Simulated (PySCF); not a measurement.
Distorted geometries of [Gd(MeCOO)]2+

[Gd(MeCOO)]2+ (singlet in the valence; each metal's 4f electrons, 7 of them, lie in its core potential, out of spins and levels). PySCF 2.14.0, RKS PBE0, Gd lcecp-1-SVP with ECP53, O def2-SVP, C def2-SVP, H def2-SVP; non-relativistic Hamiltonian with scalar-relativistic core potentials where named; density fitting; no spin-orbit coupling. Relaxed geometry:

```xyz
8

Gd    0.0199    0.0000   -0.4808
O     1.0753    0.0000    1.3546
O    -1.0886    0.0000    1.3298
C    -0.0175    0.0000    2.0655
C    -0.0279    0.0000    3.5181
H    -1.0499    0.0000    3.9150
H     0.5443   -0.8769    3.8771
H     0.5443    0.8769    3.8771
```

Q: Order these distorted geometries by energy above the relaxed one, lowest first.
A.
```xyz
8

Gd   -0.2628    0.0350   -0.7074
O     1.2225   -0.2944    1.5241
O    -1.0593   -0.1242    1.1072
C    -0.0649    0.1048    2.0033
C    -0.0983   -0.1978    3.6574
H    -0.9275    0.1265    4.0770
H     0.5461   -0.5374    3.8685
H     0.6441    0.8875    3.9263
```
B.
```xyz
8

Gd    0.0552    0.0697   -0.5210
O     1.1358    0.0406    1.3413
O    -1.2583    0.0449    1.3116
C     0.1263    0.0276    2.0228
C    -0.1452   -0.0916    3.5984
H    -0.9588    0.0113    3.9714
H     0.5936   -1.0178    3.8192
H     0.4514    0.9153    3.9127
```
C.
```xyz
8

Gd    0.0538    0.0103   -0.4899
O     1.0742   -0.0397    1.4048
O    -1.0678   -0.0308    1.2960
C    -0.0738    0.0658    2.0522
C    -0.0827    0.0409    3.5270
H    -0.9713   -0.0428    3.9369
H     0.5297   -0.8726    3.8517
H     0.5377    0.8689    3.8777
```

A: C (0.50 eV), B (3.25 eV), A (8.85 eV).

Q: Which forces (eV/Å) act in the one that lies 8.85 eV up?

A: 
```
Gd    1.67  -0.48   0.63
O    -7.02   3.43  -0.76
O     0.42   1.77   1.82
C     5.76  -7.16   2.08
C   -22.34  21.55 -14.91
H    -4.55   0.50   2.55
H    28.24 -17.65   9.17
H    -2.17  -1.97  -0.59
```
Forces carry noise of the integration grid, about 0.01 to 0.03 eV/Å.

An lcecp potential fixes the number of 4f electrons, so in runs with it no electron can move into or out of that shell.

Time and hardware: 4 timed runs behind this (inputs of 8 atoms) needed 3.2 to 25 s of wall time each, on 2 threads of AMD EPYC 9R45 (Zen 5). The hosts were shared with other jobs.
